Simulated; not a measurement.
Calculated with an electronic-structure code (gas phase, PBE0-D4/def2-TZVP geometries, no zero-point term in ΔE). CCSD(T)/CBS adds triple-zeta CCSD(T) − MP2 to the extrapolated MP2 energy (def2 sets, frozen cores). This one scheme is used for every species. Functionals use def2-TZVPP. Each species was taken in one conformer, which may not be the lowest.

`CB[SiH2]OC` + `[AlH3]` → `CO[SiH2][BH][AlH2]` + CH₄  (formal exchange of groups at a B–C bond)

Is it downhill or uphill in electronic energy at CCSD(T)/CBS, and by how much? (An estimate is asked.)

Computed: Uphill: ΔE = +10.8 kJ/mol.

What do these levels give: r2SCAN-D4, PBE0-D4, ωB97X-V, B2PLYP, PBE, PBE0, HF/def2-TZVPP, MP2/def2-TZVPP, CCSD(T)/def2-TZVPP, HF/def2-QZVPP, HF/CBS(def2), CCSD/CBS(def2)? (An estimate is asked.)

Computed: r2SCAN-D4 8.4, PBE0-D4 8.1, ωB97X-V 14.7, B2PLYP 13.4, PBE 3.4, PBE0 7.2, HF/def2-TZVPP 17.3, MP2/def2-TZVPP 17.3, CCSD(T)/def2-TZVPP 11.0, HF/def2-QZVPP 17.6, HF/CBS(def2) 17.6, CCSD/CBS(def2) 11.7 kJ/mol.

Largest T1 diagnostic among the species: 0.013.

From PBE to PBE0 (25 % exact exchange), in def2-TZVPP and without D4, ΔE moves by +3.8 kJ/mol.

Wall-clock times of runs on species here (4 to 14 atoms): PBE0-D4/def2-TZVPP single point (4 runs), 0.25 to 4.1 s each; CCSD(T)/def2-TZVPP single point (4 runs), 0.55 s to 5.4 min each. They ran on 2 to 4 threads of Arm Neoverse V1 (where recorded). Some hosts were shared with other jobs. The program was a development build.
